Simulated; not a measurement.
Calculated with an electronic-structure code (gas phase, PBE0-D4/def2-TZVP geometries, no zero-point term in ΔE). CCSD(T)/CBS adds triple-zeta CCSD(T) − MP2 to the extrapolated MP2 energy (def2 sets, frozen cores). This one scheme is used for every species. Functionals use def2-TZVPP. B3LYP here is the variant with VWN-RPA as its local correlation; programs differ in this. Each species was taken in one conformer, which may not be the lowest.

`N[SiH3]` + `CBC(C)F` → `CC(F)[SiH2]N` + `BC`  (redistribution)

```json
{"level": "PBE-D4", "ΔE (kJ/mol)": "24.4", "difference from CCSD(T)/CBS": "2.7"}
{"level": "r2SCAN-D4", "ΔE (kJ/mol)": "25.0", "difference from CCSD(T)/CBS": "3.3"}
{"level": "PBE0-D4", "ΔE (kJ/mol)": "24.5", "difference from CCSD(T)/CBS": "2.8"}
{"level": "B3LYP-D4", "ΔE (kJ/mol)": "22.2", "difference from CCSD(T)/CBS": "0.5"}
{"level": "ωB97X-V", "ΔE (kJ/mol)": "22.7", "difference from CCSD(T)/CBS": "1.0"}
{"level": "ωB97M-V", "ΔE (kJ/mol)": "22.5", "difference from CCSD(T)/CBS": "0.8"}
{"level": "B2PLYP", "ΔE (kJ/mol)": "23.7", "difference from CCSD(T)/CBS": "2.0"}
{"level": "PBE", "ΔE (kJ/mol)": "26.2", "difference from CCSD(T)/CBS": "4.5"}
{"level": "r2SCAN", "ΔE (kJ/mol)": "25.4", "difference from CCSD(T)/CBS": "3.7"}
{"level": "PBE0", "ΔE (kJ/mol)": "26.2", "difference from CCSD(T)/CBS": "4.5"}
{"level": "B3LYP", "ΔE (kJ/mol)": "25.1", "difference from CCSD(T)/CBS": "3.4"}
{"level": "HF/def2-TZVPP", "ΔE (kJ/mol)": "24.2", "difference from CCSD(T)/CBS": "2.5"}
{"level": "MP2/def2-TZVPP", "ΔE (kJ/mol)": "22.2", "difference from CCSD(T)/CBS": "0.5"}
{"level": "SCS-MP2/def2-TZVPP", "ΔE (kJ/mol)": "22.0", "difference from CCSD(T)/CBS": "0.3"}
{"level": "CCSD/def2-TZVPP", "ΔE (kJ/mol)": "23.5", "difference from CCSD(T)/CBS": "1.8"}
{"level": "CCSD(T)/def2-TZVPP", "ΔE (kJ/mol)": "23.2", "difference from CCSD(T)/CBS": "1.5"}
{"level": "HF/def2-QZVPP", "ΔE (kJ/mol)": "24.1", "difference from CCSD(T)/CBS": "2.4"}
{"level": "MP2/def2-QZVPP", "ΔE (kJ/mol)": "21.3", "difference from CCSD(T)/CBS": "-0.4"}
{"level": "SCS-MP2/def2-QZVPP", "ΔE (kJ/mol)": "21.1", "difference from CCSD(T)/CBS": "-0.6"}
{"level": "HF/CBS(def2)", "ΔE (kJ/mol)": "24.0", "difference from CCSD(T)/CBS": "2.3"}
{"level": "MP2/CBS(def2)", "ΔE (kJ/mol)": "20.8", "difference from CCSD(T)/CBS": "-0.9"}
{"level": "CCSD/CBS(def2)", "ΔE (kJ/mol)": "22.1", "difference from CCSD(T)/CBS": "0.4"}
{"level": "CCSD(T)/CBS", "ΔE (kJ/mol)": "21.7", "difference from CCSD(T)/CBS": "0"}
```

Largest T1 diagnostic among the species: 0.011.

CCSD(T)/CBS has its own doubt, a few kJ/mol and more with outer-core shells, so smaller differences from it don't rank the levels.

Wall-clock times of runs on species here (7 to 13 atoms): PBE0-D4/def2-TZVPP single point (4 runs), 0.6 to 3.5 s each on 2 to 4 threads; B97M-V/def2-TZVPP single point (2 runs), 2 to 3.1 s each on 2 to 4 threads; B3LYP-D4/def2-TZVPP single point (4 runs), 0.85 to 6 s each on 2 to 4 threads; PBE0-D4/def2-TZVP relaxation (4 runs), 4 to 52 s each on 2 to 4 threads; MP2/def2-QZVPP single point (2 runs), 22 to 31 s each on 4 threads; CCSD(T)/def2-TZVPP single point (4 runs), 3.6 s to 4.6 min each on 2 to 4 threads. They ran on Arm Neoverse V1 or Arm Neoverse V2 (where recorded). Some hosts were shared, and the program was a development build.
